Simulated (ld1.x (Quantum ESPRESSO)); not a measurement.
# Pseudopotential generation for gadolinium (Gd): ultrasoft, LDA (PZ), scalar-relativistic.

The input file (ld1.x (Quantum ESPRESSO) 7.5):

```
&input
   title='Gd', zed=64., rel=1, dft='PZ', iswitch=3,
   config='[Xe] 4f7 5d1 6s1.5 6p0',
   nld=4, rlderiv=2.65, eminld=-6.0, emaxld=5.0, deld=0.02
 /
 &inputp
   pseudotype=3, tm=.true., lloc=-1, rcloc=0.70,
   nlcc=.true., new_core_ps=.true.,
   which_augfun='PSQ', rmatch_augfun=0.95,
   file_pseudopw='Gd.UPF', file_wfcaegen='ae.wfc', file_wfcncgen='nc.wfc', file_beta='beta', file_chi='chi', file_wfcusgen='us.wfc'
 /
8
5S  1  0   2.00   0.00  1.70  1.95  0.0
6S  2  0   1.50   0.00  1.70  1.95  0.0
5P  2  1   6.00   0.00  2.05  2.45  0.0
6P  3  1   0.00   0.00  2.05  2.45  0.0
5D  3  2   1.00   0.00  1.65  1.90  0.0
5D  3  2   0.00  -0.05  1.65  1.90  0.0
4F  4  3   7.00   0.00  0.85  0.90  0.0
4F  4  3   0.00   4.40  0.85  0.90  0.0
 &test
   configts(1)='4f7 5s2 5p6 5d1 6s1.5 6p0'
 /
```

Command:

```bash
ld1.x < Gd.in > Gd.out
```

Resulting log (shortened: banner, matrices, multipoles, cross overlaps and the repeated all-electron block are left out):

```
Program LD1 v.7.5
     --------------------------- All-electron run ----------------------------

     Gd
     scalar relativistic calculation

     atomic number is 64.00
     dft =PZ   lsd =0 sic =0 latt =0  beta=0.20 tr2=1.0E-14
     Exchange-correlation= PZ
                           (   1   1   0   0   0   0   0)
     mesh =1263 r(mesh) = 101.10069 a.u. xmin = -7.00 dx = 0.01250
     1 Ry =  13.60569312 eV, c = 137.03599908

     n l     nl                  e(Ry)          e(Ha)          e(eV)
     1 0     1S 1( 2.00)     -3679.3923     -1839.6961    -50060.6819
     2 0     2S 1( 2.00)      -607.7877      -303.8938     -8269.3726
     2 1     2P 1( 6.00)      -541.1201      -270.5600     -7362.3137
     3 0     3S 1( 2.00)      -134.8785       -67.4392     -1835.1154
     3 1     3P 1( 6.00)      -114.2263       -57.1132     -1554.1284
     4 0     4S 1( 2.00)       -27.3082       -13.6541      -371.5472
     4 1     4P 1( 6.00)       -20.4962       -10.2481      -278.8650
     3 2     3D 1(10.00)       -86.9048       -43.4524     -1182.4003
     5 0     5S 1( 2.00)        -3.8901        -1.9451       -52.9275
     5 1     5P 1( 6.00)        -2.2356        -1.1178       -30.4172
     4 2     4D 1(10.00)       -11.0716        -5.5358      -150.6367
     4 3     4F 1( 7.00)        -0.8790        -0.4395       -11.9599
     5 2     5D 1( 1.00)        -0.4075        -0.2038        -5.5449
     6 0     6S 1( 1.50)        -0.5020        -0.2510        -6.8302
     6 1     6P 1( 0.00)        -0.2610        -0.1305        -3.5517

     final scf error:  8.3E-15 reached in  28 iterations

     Etot =  -22526.932546 Ry,  -11263.466273 Ha, -306494.531229 eV

     Ekin =   24185.574175 Ry,   12092.787088 Ha,  329061.500231 eV
     Encl =  -54953.148823 Ry,  -27476.574411 Ha, -747675.679027 eV
     Eh   =    8722.380544 Ry,    4361.190272 Ha,  118674.032983 eV
     Exc  =    -481.738443 Ry,    -240.869221 Ha,   -6554.385417 eV

     normalization and overlap integrals

     s(1S/1S) =  1.000000  <r> =   0.0219  <r2> =    0.0007  r(max) =   0.0140
     s(2S/2S) =  1.000000  <r> =   0.0933  <r2> =    0.0103  r(max) =   0.0794
     s(2P/2P) =  1.000000  <r> =   0.0824  <r2> =    0.0083  r(max) =   0.0642
     s(3S/3S) =  1.000000  <r> =   0.2447  <r2> =    0.0684  r(max) =   0.2239
     s(3P/3P) =  1.000000  <r> =   0.2432  <r2> =    0.0685  r(max) =   0.2212
     s(4S/4S) =  1.000000  <r> =   0.5531  <r2> =    0.3454  r(max) =   0.5174
     s(4P/4P) =  1.000000  <r> =   0.5855  <r2> =    0.3900  r(max) =   0.5372
     s(3D/3D) =  1.000000  <r> =   0.2213  <r2> =    0.0575  r(max) =   0.1811
     s(5S/5S) =  1.000000  <r> =   1.3312  <r2> =    1.9946  r(max) =   1.1956
     s(5P/5P) =  1.000000  <r> =   1.5610  <r2> =    2.7709  r(max) =   1.3547
     s(4D/4D) =  1.000000  <r> =   0.6362  <r2> =    0.4697  r(max) =   0.5577
     s(4F/4F) =  1.000000  <r> =   0.8647  <r2> =    0.9853  r(max) =   0.5647
     s(5D/5D) =  1.000000  <r> =   2.6748  <r2> =    8.6459  r(max) =   1.9467
     s(6S/6S) =  1.000000  <r> =   3.7712  <r2> =   16.0461  r(max) =   3.2499
     s(6P/6P) =  1.000000  <r> =   4.9607  <r2> =   27.8709  r(max) =   4.2786

     ------------------------ End of All-electron run ------------------------

     --------------------- Generating US pseudopotential ---------------------

      Generating local potential from pseudized AE potential:
      Matching radius rcloc =   0.7000

      Local pseudo, rcloc= 0.698 Estimated cut-off energy=    50.26 Ry

      Computing core charge for nlcc:

       r > 0.83 : true rho core
      Core charge pseudized with two Bessel functions
      Integrated core pseudo-charge :  26.06
      Wfc-us  5S rcutus= 1.947  Estimated cut-off energy=    14.19 Ry
      Wfc-us  6S rcutus= 1.947  Estimated cut-off energy=    27.74 Ry
      Wfc-us  5P rcutus= 2.438  Estimated cut-off energy=    14.34 Ry
      Wfc-us  6P rcutus= 2.438  Estimated cut-off energy=    26.51 Ry
      Wfc-us  5D rcutus= 1.899  Estimated cut-off energy=    30.63 Ry
      Wfc-us  5D rcutus= 1.899  Estimated cut-off energy=    31.25 Ry
      Wfc-us  4F rcutus= 0.897  Estimated cut-off energy=   194.03 Ry
      Wfc-us  4F rcutus= 0.897  Estimated cut-off energy=   249.37 Ry

     Q pseudized with Bessel functions
     Expected ecutrho=     699.5352 due to l1=  3   l2=  3

     ------------------- End of pseudopotential generation -------------------

     Computing logarithmic derivative in   2.64425
     Computing logarithmic derivative in   2.64425
     Computing the partial wave expansion
     R is outside the sphere for l=    0 j= 0.00
     R is outside the sphere for l=    0 j= 0.00
     R is outside the sphere for l=    1 j= 0.00
     R is outside the sphere for l=    1 j= 0.00
     R is outside the sphere for l=    2 j= 0.00
     R is outside the sphere for l=    2 j= 0.00
     R is outside the sphere for l=    3 j= 0.00
     R is outside the sphere for l=    3 j= 0.00

     ---------------------- Testing the pseudopotential ----------------------

     Gd
     scalar relativistic calculation

     atomic number is 64.00   valence charge is 18.00
     dft =PZ   lsd =0 sic =0 latt =0  beta=0.20 tr2=1.0E-14
     mesh =1263 r(mesh) = 101.10069 xmin = -7.00 dx = 0.01250

     n l     nl             e AE (Ry)        e PS (Ry)    De AE-PS (Ry)
     4 3     4F   1( 7.00)       -0.87904       -0.87893       -0.00011
     1 0     5S   1( 2.00)       -3.89010       -3.89007       -0.00003
     2 1     5P   1( 6.00)       -2.23562       -2.23560       -0.00002
     3 2     5D   1( 1.00)       -0.40754       -0.40753       -0.00002
     2 0     6S   1( 1.50)       -0.50201       -0.50200       -0.00001
     3 1     6P   1( 0.00)       -0.26104       -0.26104       -0.00000

     eps = 1.6E-16  iter =  6

     Etot =  -22526.932546 Ry,  -11263.466273 Ha, -306494.531229 eV
     Etotps =  -322.336549 Ry,    -161.168275 Ha,   -4385.612173 eV

     Ekin =     152.014714 Ry,      76.007357 Ha,    2068.265543 eV
     Encl =    -736.814823 Ry,    -368.407412 Ha,  -10024.876375 eV
     Ehrt =     203.626701 Ry,     101.813351 Ha,    2770.482407 eV
     Ecxc =    -133.096615 Ry,     -66.548307 Ha,   -1810.871699 eV
     (Ecc =     -94.069568 Ry,     -47.034784 Ha,   -1279.881670 eV)
     Epseu=     191.933474 Ry,      95.966737 Ha,    2611.387951 eV

     ---------------------- End of pseudopotential test ----------------------
```

Note: ghost state, extra bound levels that the all-electron valence spectrum of the same l lacks: d at -45.2 eV (s, p not tested). A true bound ghost makes a file unfit for plane-wave use. Its overlap operator is not positive definite in a basis up to 400 Ry (lowest eigenvalue s -0.87, p -0.67), so the file is unfit for use: the generalised eigenproblem breaks down once the basis is large enough, and its test numbers describe a broken file.

Generation and configuration tests took about 4.2 s on one core of a shared server CPU.

Transferability test of the new file with ld1.x, input:

```
&input
   title='Gd', zed=64., rel=1, dft='PZ', iswitch=2,
   config='[Xe] 4f7 5d1 6s1.5 6p0'
 /
 &test
   file_pseudo='Gd.UPF', nconf=10,
   configts(1)='4f7 5s2 5p6 5d1 6s1.5 6p0',
   configts(2)='4f7 5s2 5p6 5d1 6s2 6p0',
   configts(3)='4f7 5s2 5p6 5d1 6s1 6p0',
   configts(4)='4f7 5s2 5p6 5d1 6s0 6p0',
   configts(5)='4f7 5s2 5p6 5d2 6s1 6p0',
   configts(6)='4f8 5s2 5p6 5d0 6s1 6p0',
   configts(7)='4f7 5s2 5p6 5d1 6s0 6p2',
   configts(8)='4f7 5s2 5p6 5d1.5 6s1.5 6p0',
   configts(9)='4f7 5s2 5p6 5d1 6s1.5 6p0', lsdts(9)=1,
   configts(10)='4f7 5s2 5p6 5d1 6s2 6p0', lsdts(10)=1
 /
```

```bash
ld1.x < Gd.test.in > Gd.test.out
```

Pseudopotential blocks of its output, shortened (energy terms left out):

```
     ---------------------- Testing the pseudopotential ----------------------

     n l     nl             e AE (Ry)        e PS (Ry)    De AE-PS (Ry)
     4 3     4F   1( 7.00)       -0.87904       -0.87893       -0.00011
     1 0     5S   1( 2.00)       -3.89010       -3.89007       -0.00003
     2 1     5P   1( 6.00)       -2.23562       -2.23560       -0.00002
     3 2     5D   1( 1.00)       -0.40754       -0.40753       -0.00002
     2 0     6S   1( 1.50)       -0.50201       -0.50200       -0.00001
     3 1     6P   1( 0.00)       -0.26104       -0.26104       -0.00000

     eps = 1.7E-16  iter =  6

     Etot =  -22526.932546 Ry,  -11263.466273 Ha, -306494.531228 eV
     Etotps =  -322.336549 Ry,    -161.168275 Ha,   -4385.612173 eV

     ---------------------- End of pseudopotential test ----------------------

          ---------------------- Testing the pseudopotential ----------------------

     n l     nl             e AE (Ry)        e PS (Ry)    De AE-PS (Ry)
     4 3     4F   1( 7.00)       -0.65411       -0.65391       -0.00021
     1 0     5S   1( 2.00)       -3.66499       -3.66488       -0.00011
     2 1     5P   1( 6.00)       -2.01090       -2.01077       -0.00013
     3 2     5D   1( 1.00)       -0.19792       -0.19791       -0.00001
     2 0     6S   1( 2.00)       -0.31419       -0.31418       -0.00001
     3 1     6P   1( 0.00)       -0.10250       -0.10249       -0.00001

     eps = 4.1E-15  iter = 11

     Etot =  -22527.135961 Ry,  -11263.567981 Ha, -306497.298826 eV
     Etotps =  -322.540006 Ry,    -161.270003 Ha,   -4388.380343 eV
     dEtot_ae =      -0.203415 Ry
     dEtot_ps =      -0.203457 Ry,   Delta E=       0.000042 Ry

     ---------------------- End of pseudopotential test ----------------------

          ---------------------- Testing the pseudopotential ----------------------

     n l     nl             e AE (Ry)        e PS (Ry)    De AE-PS (Ry)
     4 3     4F   1( 7.00)       -1.12630       -1.12643        0.00013
     1 0     5S   1( 2.00)       -4.13750       -4.13762        0.00012
     2 1     5P   1( 6.00)       -2.48205       -2.48223        0.00018
     3 2     5D   1( 1.00)       -0.63556       -0.63556       -0.00000
     2 0     6S   1( 1.00)       -0.70195       -0.70195        0.00000
     3 1     6P   1( 0.00)       -0.43288       -0.43286       -0.00002

     eps = 5.6E-15  iter =  8

     Etot =  -22526.632072 Ry,  -11263.316036 Ha, -306490.443061 eV
     Etotps =  -322.035983 Ry,    -161.017991 Ha,   -4381.522757 eV
     dEtot_ae =       0.300475 Ry
     dEtot_ps =       0.300567 Ry,   Delta E=      -0.000092 Ry

     ---------------------- End of pseudopotential test ----------------------

          ---------------------- Testing the pseudopotential ----------------------

     n l     nl             e AE (Ry)        e PS (Ry)    De AE-PS (Ry)
     4 3     4F   1( 7.00)       -1.67498       -1.67615        0.00117
     1 0     5S   1( 2.00)       -4.68629       -4.68708        0.00079
     2 1     5P   1( 6.00)       -3.02692       -3.02793        0.00101
     3 2     5D   1( 1.00)       -1.13244       -1.13260        0.00015
     2 0     6S   1( 0.00)       -1.11761       -1.11772        0.00011
     3 1     6P   1( 0.00)       -0.78848       -0.78816       -0.00032

     eps = 7.7E-15  iter = 11

     Etot =  -22525.722393 Ry,  -11262.861196 Ha, -306478.066248 eV
     Etotps =  -321.126020 Ry,    -160.563010 Ha,   -4369.142089 eV
     dEtot_ae =       1.210154 Ry
     dEtot_ps =       1.210529 Ry,   Delta E=      -0.000375 Ry

     ---------------------- End of pseudopotential test ----------------------

          ---------------------- Testing the pseudopotential ----------------------

     n l     nl             e AE (Ry)        e PS (Ry)    De AE-PS (Ry)
     4 3     4F   1( 7.00)       -0.55039       -0.54986       -0.00053
     1 0     5S   1( 2.00)       -3.55937       -3.55913       -0.00024
     2 1     5P   1( 6.00)       -1.91208       -1.91204       -0.00005
     3 2     5D   1( 2.00)       -0.13978       -0.13971       -0.00006
     2 0     6S   1( 1.00)       -0.28283       -0.28286        0.00004
     3 1     6P   1( 0.00)       -0.08885       -0.08885       -0.00001

     eps = 1.7E-15  iter = 13

     Etot =  -22527.005449 Ry,  -11263.502725 Ha, -306495.523121 eV
     Etotps =  -322.409284 Ry,    -161.204642 Ha,   -4386.601780 eV
     dEtot_ae =      -0.072903 Ry
     dEtot_ps =      -0.072735 Ry,   Delta E=      -0.000168 Ry

     ---------------------- End of pseudopotential test ----------------------

          ---------------------- Testing the pseudopotential ----------------------

     n l     nl             e AE (Ry)        e PS (Ry)    De AE-PS (Ry)
     4 3     4F   1( 8.00)       -0.69492       -0.68492       -0.01000  !
     1 0     5S   1( 2.00)       -3.86701       -3.86234       -0.00466
     2 1     5P   1( 6.00)       -2.26405       -2.25571       -0.00834  !
     3 2     5D   1( 0.00)       -0.53655       -0.53557       -0.00097
     2 0     6S   1( 1.00)       -0.65424       -0.65421       -0.00003
     3 1     6P   1( 0.00)       -0.40516       -0.40498       -0.00018

     eps = 4.0E-15  iter = 12

     Etot =  -22526.953100 Ry,  -11263.476550 Ha, -306494.810880 eV
     Etotps =  -322.349351 Ry,    -161.174676 Ha,   -4385.786351 eV
     dEtot_ae =      -0.020554 Ry
     dEtot_ps =      -0.012802 Ry,   Delta E=      -0.007752 Ry

     ---------------------- End of pseudopotential test ----------------------

          ---------------------- Testing the pseudopotential ----------------------

     n l     nl             e AE (Ry)        e PS (Ry)    De AE-PS (Ry)
     4 3     4F   1( 7.00)       -0.83874       -0.83954        0.00080
     1 0     5S   1( 2.00)       -3.85063       -3.85122        0.00059
     2 1     5P   1( 6.00)       -2.19382       -2.19450        0.00069
     3 2     5D   1( 1.00)       -0.34383       -0.34396        0.00013
     2 0     6S   1( 0.00)       -0.41861       -0.41867        0.00007
     3 1     6P   1( 2.00)       -0.18127       -0.18128        0.00002

     eps = 2.5E-15  iter = 18

     Etot =  -22526.687561 Ry,  -11263.343781 Ha, -306491.198035 eV
     Etotps =  -322.091516 Ry,    -161.045758 Ha,   -4382.278329 eV
     dEtot_ae =       0.244985 Ry
     dEtot_ps =       0.245033 Ry,   Delta E=      -0.000048 Ry

     ---------------------- End of pseudopotential test ----------------------

          ---------------------- Testing the pseudopotential ----------------------

     n l     nl             e AE (Ry)        e PS (Ry)    De AE-PS (Ry)
     4 3     4F   1( 7.00)       -0.59768       -0.59726       -0.00042
     1 0     5S   1( 2.00)       -3.60771       -3.60750       -0.00021
     2 1     5P   1( 6.00)       -1.95731       -1.95719       -0.00012
     3 2     5D   1( 1.50)       -0.16581       -0.16576       -0.00006
     2 0     6S   1( 1.50)       -0.29696       -0.29697        0.00001
     3 1     6P   1( 0.00)       -0.09463       -0.09462       -0.00001

     eps = 7.8E-15  iter = 12

     Etot =  -22527.074035 Ry,  -11263.537017 Ha, -306496.456274 eV
     Etotps =  -322.477993 Ry,    -161.238996 Ha,   -4387.536611 eV
     dEtot_ae =      -0.141488 Ry
     dEtot_ps =      -0.141444 Ry,   Delta E=      -0.000045 Ry

     ---------------------- End of pseudopotential test ----------------------
```

The test run then stopped with an error in chargeps: “negative rho”.
